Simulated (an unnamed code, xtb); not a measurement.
One start, two levels: [C4H5Si]+ (intended: bonds 3 C–C, 4 C–H, 2 C–Si, 1 H–Si), bond C2-H7 stretched by 0.9 A.

```xyz
10

C      1.0591    -0.5025    -0.0291
C      0.7088     0.3709    -0.9937
Si    -1.0384     0.9702    -0.6167
C     -1.1174    -0.1205     0.9198
C      0.0533    -0.7789     1.0139
H      2.0146    -0.9995     0.0059
H      1.9154     0.8808    -2.4747
H     -1.9510     1.9064    -1.2459
H     -1.9261    -0.2450     1.6212
H      0.2819    -1.4820     1.7991
```
Charge +1, spin multiplicity 1.

With GFN2-xTB as run in xtb the first stationary point (minimum) lies 76.1 kcal/mol below the start; the intended bonds are there; point group C2v.

What does PBE0/def2-TZVP, restricted in the unnamed code give from the same start?

The same connectivity: the first stationary point (minimum) lies 95.7 kcal/mol below the start; the intended bonds are there; point group C2v.
Bond lengths (Å): C1–C2 1.342, C1–C5 1.514, C1–H6 1.086, C2–Si3 1.812, C2–H7 1.080, Si3–C4 1.812, Si3–H8 1.475, C4–C5 1.342, C4–H9 1.080, C5–H10 1.086; angles (°): C2–C1–C5 117.9, C2–C1–H6 123.4, C5–C1–H6 118.7, C1–C2–Si3 102.2, C1–C2–H7 125.4, Si3–C2–H7 132.4, C2–Si3–C4 99.7, C2–Si3–H8 130.1, C4–Si3–H8 130.1, Si3–C4–C5 102.2, Si3–C4–H9 132.4, C5–C4–H9 125.4, C1–C5–C4 117.9, C1–C5–H10 118.7 (the first ones only).  Bonds are judged by distance (1.2 times the sum of covalent radii, 1.32 for bridging hydrogen, 1.5 where pieces are held stiffly; atoms across a flat four-ring of two O, N, S or halogen bridges, and doubly bridged s-block atoms, are not joined).
